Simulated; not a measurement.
Species: Mg V. Configuration: [He] 2s2 2p3.75 3p0.25 (fractional occupations, a model configuration). All-electron calculation, non-relativistic Kohn-Sham, PBEsol, spin-unpolarised, spherical densities, point nucleus. Program: a radial shooting solver on a logarithmic mesh with Libxc functionals.

Unscreened Slater integrals over Kohn-Sham orbitals (hartree). Empty in this configuration: 3s.

integral,value
"F0(3p,3p)",0.45107
"F2(3p,3p)",0.23059
"F0(3p,2p)",0.60584
"F2(3p,2p)",0.12716
"G0(3p,2p)",0.053569
"G2(3p,2p)",0.054811
"F0(3p,2s)",0.59701
"G1(3p,2s)",0.042095
"F0(3p,1s)",0.68202
"G1(3p,1s)",0.043034
"F0(3p,3s)",0.46322
"G1(3p,3s)",0.31028
"F0(2p,2p)",1.5275
"F2(2p,2p)",0.70950
"F0(2p,2s)",1.4514
"G1(2p,2s)",0.86568
"F0(2p,1s)",2.1318
"G1(2p,1s)",0.29835
"F0(2p,3s)",0.62699
"G1(2p,3s)",0.056530
"F0(2s,2s)",1.4011
"F0(2s,1s)",1.9743
"G0(2s,1s)",0.16369
"F0(2s,3s)",0.62063
"G0(2s,3s)",0.044698
"F0(1s,1s)",7.1876
"F0(1s,3s)",0.69983
"G0(1s,3s)",0.024301
"F0(3s,3s)",0.47687

Derived for the open shells (J is the average intra-shell exchange parameter used in DFT+U). 2p: J = F2/5 = 0.1419 hartree. 3p: J = F2/5 = 0.04612 hartree.

Cost: the calculation behind this took 0.06 s of wall time on one thread (processor not recorded).
